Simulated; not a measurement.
All-electron atom: Si4+ in [He] 2s2 2p5.75 3p0.25 (fractional occupations, a model configuration). Calculated with a radial shooting solver on a logarithmic mesh with Libxc functionals: scalar-relativistic Kohn-Sham, exchange-only LDA, spin-polarised, spherical densities, finite nucleus; open shells are filled with parallel spins first; Fermi nuclear charge, rms radius 3.1224 fm.

Unscreened Slater integrals over Kohn-Sham orbitals (eV). They are taken over the spin-up orbitals. Empty in this configuration: 3s.

integral,value
"F0(3p,3p)",13.026
"F2(3p,3p)",6.6839
"F0(3p,2p)",17.565
"F2(3p,2p)",3.4241
"G0(3p,2p)",1.4832
"G2(3p,2p)",1.4768
"F0(3p,2s)",17.344
"G1(3p,2s)",1.1568
"F0(3p,1s)",19.610
"G1(3p,1s)",1.1134
"F0(3p,3s)",13.519
"G1(3p,3s)",9.0574
"F0(2p,2p)",47.498
"F2(2p,2p)",21.843
"F0(2p,2s)",45.275
"G1(2p,2s)",26.948
"F0(2p,1s)",66.817
"G1(2p,1s)",9.2479
"F0(2p,3s)",18.578
"G1(2p,3s)",1.6004
"F0(2s,2s)",43.821
"F0(2s,1s)",61.975
"G0(2s,1s)",5.0312
"F0(2s,3s)",18.416
"G0(2s,3s)",1.2696
"F0(1s,1s)",229.44
"F0(1s,3s)",20.596
"G0(1s,3s)",0.65068
"F0(3s,3s)",14.086

Derived for the open shells (J is the average intra-shell exchange parameter used in DFT+U). 2p: J = F2/5 = 4.369 eV. 3p: J = F2/5 = 1.337 eV.

Run time: the run behind this took 0.09 s (wall time) on one thread (processor not recorded).
